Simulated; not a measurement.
The program was given this input:
Input:
```yaml
crystal:
  periodic: [false, false, false]
  atoms:
    - {symbol: Cl, position_ang: [2.26262814, 0.65904696, -0.00875349]}
    - {symbol: C, position_ang: [0.93416253, -0.61713944, -0.02193631]}
    - {symbol: C, position_ang: [-0.25523902, -0.26063444, 0.02424361]}
    - {symbol: Cl, position_ang: [-0.90340860, 1.31520503, 0.04408142]}
    - {symbol: Cl, position_ang: [-1.48740248, -1.53569857, -0.02125704]}
    - {symbol: H, position_ang: [1.34244186, -1.55444266, -0.04023310]}
basis:
  gaussian:
    orbitals: pcseg-1.json
hamiltonian:
  xc: pbe
relax: {}
```
The basis file holds pcseg-1 in the JSON format of the Basis Set Exchange.

Task: What is the computed total energy at the end of the optimisation (PBE/pcseg-1)?

Result: -1456.664617 Ha

Task: Give the dipole moment at the level PBE/pcseg-1.

Result: 0.82 D

Task: What number of basis functions does PBE/pcseg-1 give?

Result: 87

Task: What is the computed Mulliken (on the basis functions themselves) charges in atom order (PBE/pcseg-1)?

Result: Cl1 -0.01, C2 -0.03, C3 -0.20, Cl4 0.05, Cl5 0.03, H6 0.16

Task: Roughly what does it cost on one core?

Result: very roughly 14 core-seconds.
